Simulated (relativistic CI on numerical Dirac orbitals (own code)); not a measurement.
## Energy levels of No61+

These numbers are calculated, not measured: Dirac-Coulomb-Breit CI, orbitals from a KLI potential per configuration, model QED (radiative potential, 1s self-energy scaled to tabulated hydrogen-like ionisation energies), unscaled Slater integrals (own radial code, finite nucleus).

Configurations in the expansion (outside the closed core [Ar] 3d10): 4s2.4p6.4d5, 4s2.4p6.4d4.4f, 4s2.4p5.4d6, 4s.4p6.4d5.4f, 4p6.4d7, 4p5.4d8, 4s2.4p6.4d3.5s2, 4s2.4p6.4d2.4f.5s2, 4s.4p6.4d3.4f.5s2. Double excitations out of closed p, d and f shells are left out; levels of such configurations are missing from the list, as are those of other unlisted configurations, and high levels can miss mixing partners.

The lowest level is 4s2.4p6.4d5 2D_5/2, with 28 % of that term; Hund's rules for 4s2.4p6.4d5 give 6S with J = 5/2, of which the calculation keeps J, while another term leads.

| No. | Configuration | Term | J | E (cm⁻¹) | % | Next component (%) | Landé g |
| --- | --- | --- | --- | --- | --- | --- | --- |
| 1 | 4s2.4p6.4d5 | 2D | 5/2 | 0 | 28 | 22 4P | 1.225 |
| 2 | 4s2.4p6.4d5 | 6S | 5/2 | 714235 | 29 | 24 4P | 1.316 |
| 3 | 4s2.4p6.4d5 | 4G | 7/2 | 773826 | 29 | 26 2F | 1.168 |
| 4 | 4s2.4p6.4d5 | 4D | 3/2 | 783899 | 37 | 25 4P | 1.110 |
| 5 | 4s2.4p6.4d5 | 2H | 11/2 | 783988 | 47 | 28 4G | 1.089 |
| 6 | 4s2.4p6.4d5 | 2G | 9/2 | 812885 | 37 | 23 4F | 1.126 |
| 7 | 4s2.4p6.4d5 | 2D | 5/2 | 834756 | 41 | 22 2F | 1.119 |
| 8 | 4s2.4p6.4d5 | 2F | 7/2 | 855044 | 40 | 38 2G | 1.054 |
| 9 | 4s2.4p6.4d5 | 2S | 1/2 | 860981 | 37 | 32 4P | 1.702 |
| 10 | 4s2.4p6.4d5 | 2D | 3/2 | 954917 | 67 | 15 4F | 0.811 |
| 11 | 4s2.4p6.4d5 | 6S | 5/2 | 1480283 | 40 | 26 4G | 1.342 |
| 12 | 4s2.4p6.4d5 | 4D | 7/2 | 1530353 | 52 | 43 4G | 1.207 |
| 13 | 4s2.4p6.4d5 | 4G | 11/2 | 1534884 | 51 | 48 2I | 1.093 |
| 14 | 4s2.4p6.4d5 | 4G | 9/2 | 1544341 | 66 | 34 2G | 1.141 |
| 15 | 4s2.4p6.4d5 | 2I | 13/2 | 1564984 | 100 |  | 1.067 |
| 16 | 4s2.4p6.4d5 | 4D | 1/2 | 1568500 | 80 | 19 2S | 0.405 |
| 17 | 4s2.4p6.4d5 | 4P | 3/2 | 1577001 | 54 | 36 4F | 1.155 |
| 18 | 4s2.4p6.4d5 | 2F | 5/2 | 1582040 | 42 | 34 4D | 1.020 |
| 19 | 4s2.4p6.4d5 | 2H | 9/2 | 1611566 | 53 | 47 4F | 1.100 |
| 20 | 4s2.4p6.4d5 | 2G | 7/2 | 1625065 | 61 | 36 2F | 0.983 |
| 21 | 4s2.4p6.4d5 | 4F | 5/2 | 1632194 | 66 | 26 2D | 1.051 |
| 22 | 4s2.4p6.4d5 | 2D | 3/2 | 1634282 | 81 | 18 4D | 0.865 |
| 23 | 4s2.4p6.4d5 | 4P | 1/2 | 1667648 | 51 | 45 2P | 1.733 |
| 24 | 4s2.4p6.4d5 | 2G | 7/2 | 1670369 | 49 | 31 2F | 1.026 |
| 25 | 4s2.4p6.4d5 | 2G | 9/2 | 1715681 | 82 | 9 2H | 1.102 |
| 26 | 4s2.4p6.4d5 | 2P | 3/2 | 1790846 | 74 | 23 2D | 1.177 |
| 27 | 4s2.4p6.4d5 | 2D | 5/2 | 1816463 | 83 | 9 2F | 1.174 |
| 28 | 4s2.4p6.4d5 | 4P | 5/2 | 2307889 | 32 | 25 2F | 1.264 |
| 29 | 4s2.4p6.4d5 | 2F | 7/2 | 2360101 | 28 | 25 4F | 1.178 |
| 30 | 4s2.4p6.4d5 | 2H | 11/2 | 2370534 | 52 | 27 2I | 1.074 |

Energies count from the lowest computed level.

The mean weight of the leading LS term, summed over parents, in these 30 levels is 53 %, and that of the leading jj configuration (from the same eigenvectors) 99 %, so jj coupling describes them better and the LS labels are nominal.

At this charge energies of transitions that change n are usually good to better than 1 %, and those within a shell (Δn = 0) to a few per cent.

LS names give the leading component of a level, which can be under half, so a name can repeat, a term be missing and a line seem to break the LS rules.

Cost: the calculation behind this took 1.6 s of wall time on one thread of AMD EPYC 7R43 (Zen 3). The host was shared with other jobs.
